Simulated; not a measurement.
Neutral platinum, 78 electrons, occupied as [Kr] 4d10 4f14 5s2 5p4 5d9 6s1 6d2 (not the ground configuration). All-electron calculation, Dirac Kohn-Sham, SOGGA, spin-unpolarised, spherical densities, finite nucleus; open shells fill j = l - 1/2 first; Fermi nuclear charge, rms radius 5.427 fm. Program: a radial shooting solver on a logarithmic mesh with Libxc functionals.

X-ray form factor f0, the Fourier transform of the density (f0(0) = 78):

sin(theta)/lambda (1/angstrom),f0 (electrons)
0.05,75.884
0.1,72.805
0.15,69.547
0.2,65.846
0.25,62.040
0.3,58.376
0.4,51.829
0.5,46.325
0.6,41.643
0.8,33.967
1,27.920
1.25,22.335
1.5,18.643
2,14.600

Run time: the run behind this took 0.25 s of wall time on one thread (processor not recorded).
